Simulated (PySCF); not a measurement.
**Relativistic terms along the 10-electron series**

Hartree-Fock calculated with PySCF 2.14 for the closed shells 1s1/2, 2s1/2, 2p1/2, 2p3/2, each ion in its own even-tempered s, p basis with a Gaussian nucleus. DC is four-component Dirac-Coulomb; Gaunt and Breit enter at first order (for levels, after relaxing the spinors in their mean field); X2C-1e keeps the bare 1/r₁₂; QED is absent.

| ion | E(DC) (hartree) | DC − non-relativistic (hartree) | X2C-1e − DC (hartree) | Gaunt (hartree) | Breit (hartree) |
| --- | --- | --- | --- | --- | --- |
| K⁹⁺ | -573.481 | -2.307 | 0.05849 | 0.1669 | 0.1543 |
| Co¹⁷⁺ | -1247.160 | -10.27 | 0.1797 | 0.5389 | 0.4945 |
| Br²⁵⁺ | -2189.378 | -30.72 | 0.4070 | 1.257 | 1.150 |
| Rh³⁵⁺ | -3759.679 | -88.80 | 0.8947 | 2.831 | 2.585 |
| Cs⁴⁵⁺ | -5791.507 | -208.4 | 1.684 | 5.408 | 4.935 |
| Sm⁵²⁺ | -7508.306 | -348.7 | 2.469 | 7.971 | 7.274 |
| Hf⁶²⁺ | -10420.961 | -669.3 | 4.026 | 12.99 | 11.87 |
| Tl⁷¹⁺ | -13557.860 | -1131 | 6.013 | 19.21 | 17.57 |
| Cf⁸⁸⁺ | -21107.175 | -2745 | 12.20 | 37.00 | 33.97 |
| Mt⁹⁹⁺ | -27478.177 | -4659 | 19.28 | 54.65 | 50.38 |

Problem. With what power of Z does each term grow between Z = 27 and Z = 109?

Solution. DC − non-relativistic: 4.38; X2C-1e − DC: 3.35; Gaunt: 3.31; Breit: 3.31. One-electron relativistic terms scale as Z⁴α² at low Z and faster as Zα grows; two-electron ones (picture change, Gaunt, Breit) as Z³α².

Time and hardware: 10 timed runs behind this took 92 s to 3.6 min of wall time each (median 2.8 min), on one thread of various AMD EPYC, Arm Neoverse and Intel Xeon processors. The hosts were shared with other jobs.
